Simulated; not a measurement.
Reaction (formal exchange of groups at the Al–O bond): `CC[O][AlH2]` + `O=C/C=C\O` → `O/C=[CH]\[AlH2]` + `CCOC=O`

Computed with an electronic-structure code on PBE0-D4/def2-TZVP structures; ΔE is electronic, products minus reactants. CCSD(T)/CBS adds triple-zeta CCSD(T) − MP2 to the extrapolated MP2 energy (def2 sets, frozen cores). Double bonds are as drawn, so ΔE can hold a change between cis and trans. Functionals use def2-TZVPP. One conformer a species, not always the lowest.

```csv
level,ΔE (eV)
r2SCAN,1.19
CCSD/def2-TZVPP,1.10
HF/def2-QZVPP,1.04
SCS-MP2/def2-QZVPP,1.16
```

Task: What does CCSD(T)/CBS give? (Estimate.)

Result: Computed: +1.14 eV. The listed levels differ from it by 0.05, -0.04, -0.10, 0.02 eV.

Largest T1 diagnostic among the species: 0.018.

In def2-TZVPP, CCSD(T) changes the Hartree–Fock value by +0.09 eV (the triples alone add +0.02 eV) and MP2 changes it by +0.15 eV.

CCSD(T)/CBS has its own doubt, a few kJ/mol and more with outer-core shells, so smaller differences from it don't rank the levels.

Wall times of runs on species here: PBE0-D4/def2-TZVP vibrational analysis (3 runs), 84 s to 3.3 min each. They ran on 2 threads of Arm Neoverse V1 (where recorded). Some shared hosts; development build.
